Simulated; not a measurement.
C3H4N2, triplet, geometry from GFN2-xTB (a higher spin typed on purpose: for a closed-shell molecule this is an excited state). Base run: the program with R2SCAN/def2-SV(P).

The program was given this input:
Input:
```yaml
crystal:
  periodic: [false, false, false]
  atoms:
    - {symbol: C, position_ang: [-0.82603617, -0.82557958, -0.06183474]}
    - {symbol: C, position_ang: [-0.91192132, 0.54728596, -0.41268759]}
    - {symbol: N, position_ang: [0.25758407, 1.15266958, 0.03912072]}
    - {symbol: C, position_ang: [1.13878945, 0.01109539, 0.25858083]}
    - {symbol: N, position_ang: [0.35478060, -1.12916931, 0.39714018]}
    - {symbol: H, position_ang: [-1.62284651, -1.54492843, -0.11309383]}
    - {symbol: H, position_ang: [-1.72599713, 1.10848503, -0.82551311]}
    - {symbol: H, position_ang: [0.62500539, 1.95091139, -0.46446289]}
    - {symbol: H, position_ang: [2.03229382, -0.07578047, -0.35510750]}
basis:
  gaussian:
    orbitals: def2-SV_P_.json
hamiltonian:
  xc: r2scan
magnetization: {spin_polarized: true, initial_magnetization: 2}
```
The basis file holds def2-SV(P) in the JSON format of the Basis Set Exchange.

The base run was repeated with changes; each row names its change, and settings that it needs were set with it.

```tsv
change	ΔE vs base (mEh)
base	0.000
final_grid = 4, 8, 17	-4.246
accuracy = high	0.005
lower_state_search = light	0.000
fitting.mean_field = cc-pVTZ-JKFIT	-0.106
nuclear_model = gaussian	0.022
point_charge = charge:0.5 position_ang:5.1009, 1.1628, 0.0676	0.168
point_charge = charge:-1.0 position_ang:-4.1973, 0.779, 3.07	-0.927
final_grid = 10, 20, 41	-0.035
fitting.mean_field = def2-universal-JKFIT	-0.076
point_charge = charge:1.0 position_ang:-0.9803, -1.1957, 4.8618	-11.228
```
